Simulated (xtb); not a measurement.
Intended: Al2Cl4F2, singlet, geometry from GFN2-xTB (such geometries of metal compounds can be far from the true shape), atoms displaced at random by about 0.06 Å a coordinate, GFN2-xTB (xtb).

xtb was given this input:
```
$ xtb mol.xyz --gfn 2 --chrg 0 --uhf 0 --ohess --iterations 3 --json

# file mol.xyz
8

Al     1.35368288     0.06290940     0.01592721
Al    -1.49175171     0.06367511    -0.03403343
F     -0.01400729     1.23222470     0.01369704
Cl     2.07191180     0.04668900     1.88999258
Cl     2.18669477    -0.06890759    -1.86722308
F      0.00545768    -1.16868944     0.06908911
Cl    -2.23066924    -0.02953474     1.92004314
Cl    -2.07703973    -0.17850669    -1.86139681
```

Output, abridged:

```
          :  Broyden damping             0.4000000          :
          :  net charge                          0          :
          :  unpaired electrons                  0          :
          ...................................................

 iter      E             dE          RMSdq      gap      omega  full diag
   1    -30.2022549 -0.302023E+02  0.181E+01    6.89       0.0  T
   2    -30.3076941 -0.105439E+00  0.128E+01    5.92       1.0  T
   3    -30.3022139  0.548018E-02  0.498E+00    5.32       1.0  T

   *** convergence criteria cannot be satisfied within 3 iterations ***

         #    Occupation            Energy/Eh            Energy/eV
      -------------------------------------------------------------
         1        2.0000           -1.0722529             -29.1775
       ...           ...                  ...                  ...
        18        2.0000           -0.4571214             -12.4389
        19        2.0000           -0.4561594             -12.4127
        20        2.0000           -0.4558247             -12.4036
        21        2.0000           -0.4532681             -12.3341
        22        2.0000           -0.4511156             -12.2755
ERROR STOP

Error termination. Backtrace:
        23        2.0000           -0.4467124             -12.1557
        24        2.0000           -0.4450338             -12.1100 (HOMO)
        25                         -0.2496768              -6.7941 (LUMO)
        26                         -0.2144227              -5.8347
        27                         -0.1317508              -3.5851
        28                         -0.1148554              -3.1254
        29                         -0.1048116              -2.8521
       ...                                ...                  ...
        62                          1.8105996              49.2689
      -------------------------------------------------------------
                  HL-Gap            0.1953570 Eh            5.3159 eV
             Fermi-level           -0.3473553 Eh           -9.4520 eV

########################################################################
[ERROR] Program stopped due to fatal error
-3- Single point calculation terminated
-2- xtb_calculator_singlepoint: Electronic structure method terminated
-1- scf: Self consistent charge iterator did not converge
########################################################################

abnormal termination of xtb
```

Find the mistake and give the fix.

--iterations 3 is too few SCF cycles. The run doesn't converge: `-1- scf: Self consistent charge iterator did not converge`. Mend: leave the default.
```diff
-$ xtb mol.xyz --gfn 2 --chrg 0 --uhf 0 --ohess --iterations 3 --json
+$ xtb mol.xyz --gfn 2 --chrg 0 --uhf 0 --ohess --json
```
The mended run converges to -30.27875 Eh.
